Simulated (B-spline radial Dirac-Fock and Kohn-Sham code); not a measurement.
# Np⁺: scattering cross sections and density moments

System: Np⁺, [Rn] 5f3 6d1 7s1 7p1 (an excited configuration).

These are calculated numbers from an atomic code on a B-spline grid; the model is Dirac-Fock orbitals of the configuration average with a finite nucleus.

```
Sum of ⟨r⟩                          : 56.46 bohr
Sum of ⟨r²⟩                         : 96.48 bohr²
Sum of ⟨1/r⟩                        : 801.55 per bohr
Langevin diamagnetic susceptibility : -76.4 × 10⁻⁶ cm³/mol
Lamb shielding (α²/3)Σ⟨1/r⟩         : 14230 ppm
```

Coherent scattering is the Thomson cross section weighted by f₀², without anomalous dispersion; incoherent scattering is Klein-Nishina weighted by S. The Lamb formula is the non-relativistic shielding expression. Electron correlation is left out.

| hν (keV) | coherent (b) | incoherent (b) | incoherent per electron (b) |
| --- | --- | --- | --- |
| 2 | 4912 | 3.790 | 0.0412 |
| 5 | 3557 | 9.810 | 0.107 |
| 17.4793 | 1277 | 24.12 | 0.262 |
| 20 | 1089 | 25.82 | 0.281 |
| 30 | 642.7 | 30.63 | 0.333 |
| 50 | 311.9 | 35.53 | 0.386 |
| 100 | 102.4 | 37.52 | 0.408 |
| 500 | 5.719 | 25.82 | 0.281 |

Incoherent scattering overtakes coherent scattering between 100 and 500 keV.
